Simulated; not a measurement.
Consider the germylene formation by 1,1-elimination: `FC[CH](Cl)[GeH3]` → `FCCCl` + `[GeH2]`.

Gas-phase electronic energies from the program, PBE0-D4/def2-TZVP geometries. CBS: MP2 limit from def2 TZ/QZ plus the TZ coupled-cluster correction, frozen cores. This one scheme is used for every species. For Ge outer-core shells are correlated without core-valence functions, which leaves a few kJ/mol of doubt a bond. Scalar relativity is left out up to krypton. One conformer a species, not always the lowest.

```csv
species,HF/CBS(def2) energy (Eh)
`FC[CH](Cl)[GeH3]`,-2713.67394
`FCCCl`,-637.10970
`[GeH2]`,-2076.52453
```

Task: Work out ΔE.

Result: ΔE = (-637.10970) + (-2076.52453) − (-2713.67394) = 0.03971 Eh = +104.3 kJ/mol. CCSD(T)/CBS gives +150.4 kJ/mol.

Largest T1 diagnostic among the species: 0.012.

The D4 term adds +16.4 kJ/mol with B3LYP and +8.8 kJ/mol with PBE0; it sums over pairs of atoms, weighted by their polarisabilities, and B3LYP, whose exchange is more repulsive, gets the larger term. In def2-TZVPP, CCSD(T) changes the Hartree–Fock value by +47.6 kJ/mol (the triples alone add +7.4 kJ/mol) and MP2 changes it by +66.0 kJ/mol. From PBE to PBE0 (25 % exact exchange), in def2-TZVPP and without D4, ΔE moves by +7.8 kJ/mol.

B3LYP here is the variant with VWN-RPA as its local correlation; programs differ in this.

Wall times of runs on species here (3 to 11 atoms): PBE0-D4/def2-TZVPP single point (3 runs), 0.55 to 6.5 s each on 2 threads; PBE0-D4/def2-TZVP relaxation (3 runs), 2.7 to 23 s each on 2 threads, plus one NVIDIA H100 GPU for one of the runs. The processor was AMD EPYC 7R13 (where recorded). Some hosts and some GPUs were shared, and the program was a development build.
